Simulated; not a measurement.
Polarisability of the francium ion Fr+, [Rn], at imaginary frequency. Method: non-relativistic Kohn-Sham, LB94 model potential, spin-unpolarised, spherical densities, point nucleus; relativity is left out, which matters for an element this heavy; computed with a radial shooting solver on a logarithmic mesh with Libxc functionals. Response by self-consistent Sternheimer equations with the Hartree and adiabatic LDA kernel.

w (hartree)  alpha1(iw) (bohr^3)  alpha2(iw) (bohr^5)
0.00266                    21.05                143.8
0.0143                     21.04                143.8
0.0360                     20.98                143.4
0.0697                     20.77                142.3
0.118                      20.26                139.6
0.186                      19.21                133.9
0.280                      17.33                123.3
0.413                      14.49                106.4
0.605                      10.95                83.28
0.892                      7.394                57.57
1.35                       4.495                34.36
2.12                       2.486                17.35
3.59                       1.209                7.198
6.94                      0.4519                2.246
17.5                      0.1057               0.3981

Static values: alpha1 = 21.05 bohr^3 (3.120 angstrom^3; uncoupled 36.63), alpha2 = 143.8 bohr^5, alpha3 = 1787 bohr^7. C6 = 218.3, C8 = 7825, triple-dipole C9 = 3294 atomic units. One-pole (London) frequency 4 C6 / (3 alpha1^2) = 0.657 hartree, against 0.822 for minus the highest occupied eigenvalue.

Timing: the run behind this took 0.98 s on one thread (processor not recorded).
